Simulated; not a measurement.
Reactions of CH6OSSi2, SMILES `[SiH3]S[SiH]1CO1`.

Program: an electronic-structure code. Geometries: PBE0-D4/def2-TZVP. ΔE: electronic, gas phase. CCSD(T)/CBS adds triple-zeta CCSD(T) − MP2 to the extrapolated MP2 energy (def2 sets, frozen cores). This one scheme is used for every species. DFT in def2-TZVPP. B3LYP here is the variant with VWN-RPA as its local correlation; programs differ in this. Elements past krypton have def2 core potentials. For Br, I, Mg outer-core shells are correlated without core-valence functions, which leaves a few kJ/mol of doubt a bond. Scalar relativity is left out up to krypton. Each species was taken in one conformer, which may not be the lowest.

```tsv
reaction	CCSD(T)/CBS(def2) (kJ/mol)
`[SiH3]S[SiH]1CO1` + `CNC` → `CN(C)[SiH3]` + `S[SiH]1CO1`	18
`[SiH3]S[SiH]1CO1` + `F[SiH2][SiH2]Cl` → `Cl[SiH2][SiH]1CO1` + `F[SiH2]S[SiH3]`	-8
`[SiH3]S[SiH]1CO1` + `[OH][Mg][O][SiH3]` → `[SiH3][O][Mg][O][SiH3]` + `S[SiH]1CO1`	-63
`[SiH3]S[SiH]1CO1` + HI → `I[SiH]1CO1` + `[SiH3]S`	?
`[SiH3]S[SiH]1CO1` + `N=C(O)F` → `N=C(F)O[SiH3]` + `S[SiH]1CO1`	-3
`[SiH3]S[SiH]1CO1` + `CC(=O)O` → `CC(=O)O[SiH3]` + `S[SiH]1CO1`	-19
`[SiH3]S[SiH]1CO1` + `[SiH3]Cl` → `[SiH3][SiH2]Cl` + `S[SiH]1CO1`	62
`[SiH3]S[SiH]1CO1` + `O[SiH](Br)O[SiH3]` → `[SiH3]O[SiH](Br)O[SiH3]` + `S[SiH]1CO1`	-44
`[SiH3]S[SiH]1CO1` + `B[SiH2]F` → `B[SiH]1CO1` + `F[SiH2]S[SiH3]`	?
`[SiH3]S[SiH]1CO1` + `[AlH2][I]` → `I[SiH]1CO1` + `[AlH2][S][SiH3]`	?
```

Q: Fill in the missing values. (Best estimate.)

A: the program gave: `[SiH3]S[SiH]1CO1` + HI → `I[SiH]1CO1` + `[SiH3]S`: -18.6 kJ/mol; `[SiH3]S[SiH]1CO1` + `B[SiH2]F` → `B[SiH]1CO1` + `F[SiH2]S[SiH3]`: -8.9 kJ/mol; `[SiH3]S[SiH]1CO1` + `[AlH2][I]` → `I[SiH]1CO1` + `[AlH2][S][SiH3]`: +13.7 kJ/mol.

Largest T1 diagnostic: 0.018, for `B[SiH]1CO1`.

Wall-clock times of runs on species here (2 to 13 atoms): PBE0-D4/def2-TZVPP single point (24 runs), 0.35 to 7.5 s each on 2 to 4 threads, plus one NVIDIA H100 GPU for one of the runs; PBE0-D4/def2-TZVP vibrational analysis (20 runs), 3.6 s to 8.5 min each on 2 to 4 threads. They ran on various AMD EPYC, Arm Neoverse and Intel Xeon processors (where recorded). Some hosts and some GPUs were shared, so the times are rough. The program was a development build.
